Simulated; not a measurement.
Reactions of C3H9ClSi (`CC([SiH3])CCl`).

Isolated molecules relaxed with PBE0-D4/def2-TZVP; ΔE leaves out vibrations. CCSD(T)/CBS adds triple-zeta CCSD(T) − MP2 to the extrapolated MP2 energy (def2 sets, frozen cores). DFT in def2-TZVPP. B3LYP here is the variant with VWN-RPA as its local correlation; programs differ in this. For Se outer-core shells are correlated without core-valence functions, which leaves a few kJ/mol of doubt a bond. Scalar relativity is left out up to krypton. One conformer a species, not always the lowest.

```json
{"reaction": "`CC([SiH3])CCl` + `[OH][Al]([SH])[SH]` → `[SiH3][O][Al]([SH])[SH]` + `CCCCl`", "B3LYP-D4 (kJ/mol)": "-125", "PBE0-D4 (kJ/mol)": "-114", "r2SCAN-D4 (kJ/mol)": "-120", "CCSD(T)/CBS(def2) (kJ/mol)": "-121"}
{"reaction": "`CC([SiH3])CCl` + `C=CC[SiH3]` → `C=C([SiH3])C[SiH3]` + `CCCCl`", "B3LYP-D4 (kJ/mol)": "-10", "PBE0-D4 (kJ/mol)": "-9", "r2SCAN-D4 (kJ/mol)": "-8", "CCSD(T)/CBS(def2) (kJ/mol)": "-8"}
{"reaction": "`CC([SiH3])CCl` + `C[SiH](O)F` → `O[SiH](F)C[SiH3]` + `CCCCl`", "B3LYP-D4 (kJ/mol)": "-13", "PBE0-D4 (kJ/mol)": "-14", "r2SCAN-D4 (kJ/mol)": "-14", "CCSD(T)/CBS(def2) (kJ/mol)": "-13"}
{"reaction": "`CC([SiH3])CCl` + `F[B]([AlH2])[SiH3]` → `[AlH2][B]([SiH3])[SiH3]` + `CC(F)CCl`", "B3LYP-D4 (kJ/mol)": "162", "PBE0-D4 (kJ/mol)": "153", "r2SCAN-D4 (kJ/mol)": "153", "CCSD(T)/CBS(def2) (kJ/mol)": "162"}
{"reaction": "`CC([SiH3])CCl` + `NC(N)(F)F` → `NC(F)(F)N[SiH3]` + `CCCCl`", "B3LYP-D4 (kJ/mol)": "-58", "PBE0-D4 (kJ/mol)": "-52", "r2SCAN-D4 (kJ/mol)": "-55", "CCSD(T)/CBS(def2) (kJ/mol)": "-56"}
{"reaction": "`CC([SiH3])CCl` + `C[SiH]1NCS1` → `[SiH3][SiH]1NCS1` + `CC(C)CCl`", "B3LYP-D4 (kJ/mol)": "36", "PBE0-D4 (kJ/mol)": "31", "r2SCAN-D4 (kJ/mol)": "37", "CCSD(T)/CBS(def2) (kJ/mol)": "37"}
{"reaction": "`CC([SiH3])CCl` + `C[NH][AlH][F]` → `C[N]([SiH3])[AlH][F]` + `CCCCl`", "B3LYP-D4 (kJ/mol)": "-61", "PBE0-D4 (kJ/mol)": "-56", "r2SCAN-D4 (kJ/mol)": "-60", "CCSD(T)/CBS(def2) (kJ/mol)": "-61"}
{"reaction": "`CC([SiH3])CCl` + `C#C[SiH3]` → `C#C[SiH2]CCl` + `CC[SiH3]`", "B3LYP-D4 (kJ/mol)": "-25", "PBE0-D4 (kJ/mol)": "-25", "r2SCAN-D4 (kJ/mol)": "-25", "CCSD(T)/CBS(def2) (kJ/mol)": "-23"}
{"reaction": "`CC([SiH3])CCl` + `N=C(N)[SeH]` → `N=C(N)[Se][SiH3]` + `CCCCl`", "B3LYP-D4 (kJ/mol)": "-74", "PBE0-D4 (kJ/mol)": "-76", "r2SCAN-D4 (kJ/mol)": "-75", "CCSD(T)/CBS(def2) (kJ/mol)": "-75"}
{"reaction": "`CC([SiH3])CCl` + `F[SiH](F)Cl` → `F[SiH](F)[SiH3]` + `CC(Cl)CCl`", "B3LYP-D4 (kJ/mol)": "149", "PBE0-D4 (kJ/mol)": "147", "r2SCAN-D4 (kJ/mol)": "154", "CCSD(T)/CBS(def2) (kJ/mol)": "155"}
```

Largest T1 diagnostic: 0.015, for `[AlH2][B]([SiH3])[SiH3]`.

Wall times of runs on species here (5 to 15 atoms): PBE0-D4/def2-TZVPP single point (26 runs), 0.85 to 14 s each; B3LYP-D4/def2-TZVPP single point (26 runs), 1.3 to 19 s each; r2SCAN-D4/def2-TZVPP single point (26 runs), 1.5 to 17 s each; PBE0-D4/def2-TZVP relaxation (26 runs), 4.9 s to 3.5 min each; PBE0-D4/def2-TZVP vibrational analysis (16 runs), 29 s to 5 min each; CCSD(T)/def2-TZVPP single point (26 runs), 6.5 s to 11 min each. They ran on 2 to 4 threads of various AMD EPYC, Arm Neoverse and Intel Xeon processors (where recorded). Some hosts were shared, so the times are rough. The program was a development build.
